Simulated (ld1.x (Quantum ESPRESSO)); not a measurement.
plutonium (Pu), PAW: configuration errors across variants

Pu, PAW, made with ld1.x (Quantum ESPRESSO) 7.5 (PBEsol, scalar-relativistic). Core [Xe] 4f14 5d10, reference 5f5 6s2 6p6 6d0 7s0 7p0 (charge +3). Waves: 6s (bound): rcut 1.85, rcutus 2.35 bohr; 7s (bound, empty): rcut 1.85, rcutus 2.35 bohr; 6p (bound): rcut 2.15, rcutus 2.35 bohr; 7p (bound, empty): rcut 2.15, rcutus 2.35 bohr; 6d (bound, empty): rcut 2.40, rcutus 2.60 bohr; 6d channel at 3.3 Ry: rcut 2.40, rcutus 2.60 bohr; 5f (bound): rcut 1.45, rcutus 1.80 bohr; 5f channel at 0.45 Ry: rcut 1.45, rcutus 1.80 bohr. Local part: all-electron potential smoothed inside 2.00 bohr (lloc = -2). Core correction: Bessel-smoothed model core, default radius (core density twice the valence density). Augmentation charge: BESSEL, radius 1.55 bohr.

All-electron excitation energies from the reference (eV): (1) 5f6 6s2 6p6 6d0 7s2 7p0 -39.692; (2) 5f6 6s2 6p6 6d0 7s1 7p0 -33.337; (3) 5f6 6s2 6p6 6d0 7s0 7p0 -21.688; (4) 5f5 6s2 6p6 6d1 7s1 7p0 -30.907; (5) 5f6 6s2 6p5 6d0 7s2 7p0 -12.765; (6) 5f6 6s2 6p6 6d0 7s0 7p1 -29.411; (7) 5f6 6s2 6p6 6d0.5 7s1.5 7p0 -38.412.

The default core radius of the base comes out at 1.03 bohr.

The overlap operator is not positive definite (basis up to 400 Ry) in “base”, “waves 6s (bound): rcut 1.85, rcutus 3.38 bohr; 7s (bound): rcut 1.85, rcutus 3.38 bohr”, “waves 6d (bound): rcut 1.92, rcutus 2.04 bohr; 6d channel at 3.3 Ry: rcut 1.92, rcutus 2.04 bohr”, “core correction Bessel-smoothed model core inside 2.22 bohr”, “waves 5f (bound): rcut 1.45, rcutus 2.46 bohr; 5f channel at 0.45 Ry: rcut 1.45, rcutus 2.46 bohr”, “wave 5f channel at 0.45 Ry: rcut 1.45, rcutus 1.80 bohr becomes 5f channel at 0.3 Ry: rcut 1.45, rcutus 1.80 bohr”. Such files are unfit for use, however small their errors in these radial tests.

3 further variants failed, have other tests or too few solved ones, and are left out.

A true bound ghost makes a file unfit for plane-wave use even where its test errors are small: the radial tests pick states by their node count and pass the ghost by. Where a test does run into it, the solver fails or the error is huge.

Errors AE − PS in meV (a dash: test not solved or not reliable):

```csv
change,(1),(2),(3),(4),(5),(6),(7),bound ghosts
base,+36,+12,-31,+14,+143,-31,+15,not determined (overlap not positive)
local potential all-electron potential smoothed inside 2.50 bohr (lloc = -2),-33,-43,-60,+12,-55,-53,-37,none
"waves 6s (bound): rcut 1.85, rcutus 3.38 bohr; 7s (bound): rcut 1.85, rcutus 3.38 bohr",–,–,–,–,–,–,–,not determined (overlap not positive)
"waves 6d (bound): rcut 1.92, rcutus 2.04 bohr; 6d channel at 3.3 Ry: rcut 1.92, rcutus 2.04 bohr",+35,+12,-31,+14,+143,-31,+16,not determined (overlap not positive)
core correction Bessel-smoothed model core inside 2.22 bohr,-26,-38,-57,+13,-28,-52,-30,not determined (overlap not positive)
"waves 5f (bound): rcut 1.45, rcutus 2.46 bohr; 5f channel at 0.45 Ry: rcut 1.45, rcutus 2.46 bohr",+48,+25,-24,+8.5,+277,-27,+21,not determined (overlap not positive)
"wave 5f channel at 0.45 Ry: rcut 1.45, rcutus 1.80 bohr becomes 5f channel at 0.3 Ry: rcut 1.45, rcutus 1.80 bohr",+34,+11,-31,+14,+140,-32,+13,not determined (overlap not positive)
```

Give the same row for: type TM; waves now 6s (bound): rc 2.35 bohr; 6p (bound): rc 2.35 bohr; 6d (bound): rc 2.60 bohr; 5f (bound): rc 1.80 bohr; local potential all-electron potential smoothed inside 1.90 bohr (lloc = -1).

+3165, +2392, -0.9, +3602, –, +56, +2542; bound ghosts: s. Not counted: 5f6 6s2 6p5 6d0 7s2 7p0 (solver errors, printed error -11.9 eV).

Time and hardware: 8 timed runs behind this took 1.4 to 8.1 s of wall time each (median 3 s), on one thread (processor not recorded).
